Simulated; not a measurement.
Geometry optimisation, RHF/def2-SVP.

Input:

```yaml
crystal:
  periodic: [false, false, false]
  atoms:
    - { symbol: C, position_ang: [-0.4132, -1.7439, 0.1665] }
    - { symbol: C, position_ang: [-0.3843, -0.8398, 1.3689] }
    - { symbol: C, position_ang: [-0.0727, 0.4416, 1.2535] }
    - { symbol: O, position_ang: [0.282, 1.6808, 1.8571] }
    - { symbol: In, position_ang: [0.3983, 1.4971, -0.1515] }
    - { symbol: C, position_ang: [0.5267, 1.4854, -1.3399] }
    - { symbol: H, position_ang: [-1.1903, -1.2893, -0.5463] }
    - { symbol: H, position_ang: [-0.7216, -2.7108, 0.4386] }
    - { symbol: H, position_ang: [-0.84123, -0.83128, 0.37933] }
    - { symbol: H, position_ang: [-0.5983, -1.2516, 2.3678] }
    - { symbol: H, position_ang: [-0.4445, 1.1794, -1.7888] }
    - { symbol: H, position_ang: [1.3282, 0.7383, -1.5911] }
    - { symbol: H, position_ang: [0.7784, 2.5015, -1.7141] }
basis:
  gaussian: { orbitals: def2-SVP }
hamiltonian:
  xc: hf
relax:
  f_tol: 0.02
  max_steps: 50
output:
  orbitals: {}
```

Run as:

```bash
$ dft run input.yaml --threads 2 --pin off --max-ram 3072MiB --backend cpu --events-out ev --progress --plain --runs-dir out
```

Problem. Where does it end, and by what steps?

Solution. It did not converge within its limit. The force dipped under the threshold on the way, but the program's further checks kept it going. After 49 steps the energy has fallen by 42.715 eV; H11 moved furthest, 3.29 Å. The start is strongly strained (largest force component 124 eV/Å), so its close contacts needn't be bonds. Parted: C2–H9 (1.09 → 2.16 Å), C3–In5 (1.82 → 4.36 Å), O4–In5 (2.02 → 3.24 Å), In5–H11 (1.87 → 2.86 Å), In5–H12 (1.87 → 2.86 Å), In5–H13 (1.90 → 2.86 Å).

```csv
step,energy less start (eV),largest force component (eV/Å),accepted
0,0.0000,124.217,yes
2,-31.3463,8.976,yes
4,-34.8552,2.267,yes
6,-37.1819,3.353,yes
8,-39.2216,2.018,yes
10,-40.0532,1.622,yes
12,-40.6001,1.132,yes
14,-40.9464,0.832,yes
16,-41.2225,1.156,yes
18,-41.6276,2.605,yes
20,-42.1530,1.991,yes
22,-42.5247,0.592,yes
24,-42.6612,0.642,yes
26,-42.6763,0.121,yes
28,-42.6806,0.330,yes
30,-42.6846,0.017,yes
32,-42.6906,0.361,yes
34,-42.6990,0.104,yes
36,-42.7034,0.186,yes
38,-42.7074,0.115,yes
40,-42.7089,0.052,yes
42,-42.7102,0.246,yes
44,-42.7121,0.036,yes
46,-42.7094,0.324,no
48,-42.7141,0.131,yes
49,-42.7148,0.065,yes
```

```xyz
13
Properties=species:S:1:pos:R:3
C -1.289 -2.428 1.875
C -0.564 -1.102 1.835
C -0.276 -0.458 0.735
O -0.021 0.110 -0.226
In 0.163 1.142 -3.296
C 1.189 2.900 -2.290
H -1.546 -2.771 0.872
H -0.669 -3.195 2.342
H -2.214 -2.348 2.447
H -0.243 -0.615 2.747
H 1.194 3.785 -2.939
H 2.234 2.664 -2.047
H 0.688 3.172 -1.354
```

Time of the run: 5.3 min on 2 threads of AMD EPYC 7R43 64-Core Processor (Zen 3), on a shared host, peak memory 0.39 GiB.
